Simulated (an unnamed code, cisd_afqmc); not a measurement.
Species: B$_{2}$, charge 0, triplet. B2 (SMILES [B][B], triplet).
B3LYP-D3(BJ)/def2-TZVP minimum from the unnamed code:
```xyz
2

B      0.0000     0.0000    -0.7840
B      0.0000     0.0000     0.7840
```
Charge 0, spin multiplicity 3.

Atomisation energy term by term, kcal/mol (programs: unnamed code, cisd_afqmc). Open shells are spin-unrestricted; no spin-orbit coupling. Correlated methods leave the cores frozen. No relativity. AFQMC/CISD: phaseless, guided by CISD from CCSD amplitudes; bars are statistical, one sigma. Outlying blocks are dropped, and bars are widened where a walk drifts. Over all cases where full CI ran beside it in this data, AFQMC minus full CI had a median of +0.1 mEh and passed +0.4 mEh in a tenth of the cases. CBS(X,Y): correlation extrapolated as X^-3, Hartree-Fock from the larger set (Q,5: extrapolated as (X+1)exp(-9√X)). A bracket is a step between two methods taken in the basis named. Full CI freezes restricted core orbitals, also for open shells; the composite that ends in it estimates full CI at the basis-set limit. For partners of very few electrons the exact lower level stands in for a higher one. The UHF reference of B2 ([B][B], triplet) is spin-contaminated (<S^2> up to 0.91 over the pure value in the sets run).

```
term                                                basis  kcal/mol
-----------------------  --------------------------------  --------
Hartree-Fock                         CBS(cc-pVQZ,cc-pV5Z)     55.23
CCSD correlation                     CBS(cc-pVQZ,cc-pV5Z)      1.54
(T)                                  CBS(cc-pVQZ,cc-pV5Z)      4.87
CCSDT(Q) - CCSD(T)                                cc-pV5Z      4.92
FCI - CCSDT(Q)                                    cc-pVDZ     -0.10
minus zero-point energy  B3LYP-D3(BJ)/def2-TZVP, harmonic     -1.57
sum: D0                                                        64.9
```

The step beyond CCSD(T) by other levels: FCI in cc-pVDZ 4.57; CCSDTQ in cc-pVDZ 4.47; AFQMC/CISD in cc-pVDZ 0.44 ± 0.16; CCSDT(Q) in cc-pVDZ 4.67; CCSDTQ in cc-pVTZ 4.68; CCSDT(Q) in cc-pVTZ 4.91; CCSDT(Q) in cc-pVQZ 4.94 kcal/mol.
